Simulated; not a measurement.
CH6OSSi2 can be A, `CS[Si]O[SiH3]`, or B, `O=C([SiH3])S[SiH3]`.

Program: an electronic-structure code. Geometries: PBE0-D4/def2-TZVP. ΔE: electronic, gas phase. CBS: MP2 limit from def2 TZ/QZ plus the TZ coupled-cluster correction, frozen cores. DFT in def2-TZVPP. B3LYP here is the variant with VWN-RPA as its local correlation; programs differ in this. Each species was taken in one conformer, which may not be the lowest.

Task: Which is lower in electronic energy at CCSD(T)/CBS, and by how much? (Estimate.)

Result: Computed: A, by 212.4 kJ/mol.

Task: Give E(B) − E(A) in kJ/mol with B3LYP-D4, B2PLYP, HF/def2-TZVPP, r2SCAN-D4, CCSD(T)/def2-TZVPP, PBE0-D4, PBE-D4. (Estimate.)

Result: the program gave: B3LYP-D4 205.1, B2PLYP 206.5, HF/def2-TZVPP 219.0, r2SCAN-D4 189.1, CCSD(T)/def2-TZVPP 207.3, PBE0-D4 197.4, PBE-D4 181.8. None reverses the order clearly.

Largest T1 diagnostic: 0.017.

In def2-TZVPP, CCSD(T) changes the Hartree–Fock value by −11.7 kJ/mol (the triples alone add −8.2 kJ/mol) and MP2 changes it by −9.6 kJ/mol. From PBE to PBE0 (25 % exact exchange), in def2-TZVPP and without D4, E(B) − E(A) moves by +15.5 kJ/mol.

Wall times of runs on species here (11 atoms): PBE-D4/def2-TZVPP single point (2 runs), 2.2 to 3 s each; CCSD(T)/def2-TZVPP single point (2 runs), 1.7 to 2.8 min each. They ran on 4 threads of Arm Neoverse V1 or Intel Xeon Platinum 8488C. The hosts were shared with other jobs. The program was a development build.
